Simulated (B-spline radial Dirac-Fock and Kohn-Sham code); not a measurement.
# Scattering functions of U⁴²⁺

System: uranium as U⁴²⁺, [Kr] 4d10 4f4.

Input file task.json (cfg lists n, l and occupation; rrms is the nuclear radius in fm):

```json
{"items": [{
  "Z": 92,
  "q": 42,
  "cfg": [[1, 0, 2], [2, 0, 2], [2, 1, 6], [3, 0, 2], [3, 1, 6], [3, 2, 10], [4, 0, 2], [4, 1, 6], [4, 2, 10], [4, 3, 4]],
  "A": 238,
  "rrms": 5.8571,
  "do": ["scatter"],
  "s": [0.0, 0.05, 0.1, 0.15, 0.2, 0.25, 0.3, 0.35, 0.4, 0.45, 0.5, 0.6, 0.7, 0.8, 0.9, 1.0, 1.1, 1.2, 1.4, 1.6, 1.8, 2.0, 2.5, 3.0, 3.5, 4.0, 5.0, 6.0],
  "pz": [0, 0.1, 0.2, 0.3, 0.4, 0.5, 0.6, 0.8, 1.0, 1.2, 1.4, 1.6, 1.8, 2.0, 2.5, 3.0, 4.0, 5.0, 7.0, 10.0, 15.0, 20.0, 30.0, 40.0, 60.0, 100.0],
  "hv_scatter": [2000, 8047.8, 17479.3, 20000, 30000, 50000, 100000, 1000000]
}]}
```

Run with: `python xray_run.py task.json out`

Method: Dirac-Fock densities. Computed with a radial B-spline solver. f₀ is the Fourier transform of the spherical electron density, S the Waller-Hartree incoherent function, and s = sin θ/λ.

| s (Å⁻¹) | f₀ | S |
| --- | --- | --- |
| 0 | 50.000 | 0.000 |
| 0.05 | 49.944 | 0.043 |
| 0.1 | 49.778 | 0.169 |
| 0.15 | 49.502 | 0.379 |
| 0.2 | 49.120 | 0.667 |
| 0.25 | 48.636 | 1.031 |
| 0.3 | 48.054 | 1.465 |
| 0.35 | 47.379 | 1.964 |
| 0.4 | 46.619 | 2.519 |
| 0.45 | 45.780 | 3.126 |
| 0.5 | 44.871 | 3.776 |
| 0.6 | 42.872 | 5.177 |
| 0.7 | 40.690 | 6.669 |
| 0.8 | 38.394 | 8.202 |
| 0.9 | 36.052 | 9.737 |
| 1 | 33.723 | 11.247 |
| 1.1 | 31.459 | 12.712 |
| 1.2 | 29.304 | 14.123 |
| 1.4 | 25.437 | 16.773 |
| 1.6 | 22.254 | 19.208 |
| 1.8 | 19.751 | 21.455 |
| 2 | 17.833 | 23.530 |
| 2.5 | 14.698 | 27.979 |
| 3 | 12.551 | 31.421 |
| 3.5 | 10.617 | 34.064 |
| 4 | 8.866 | 36.159 |
| 5 | 6.376 | 39.333 |
| 6 | 5.128 | 41.649 |

f₀ starts at the number of electrons, 50, and has fallen to half at s ≈ 1.43 Å⁻¹. The sum of ⟨r²⟩ over the electrons is 3.024 bohr².
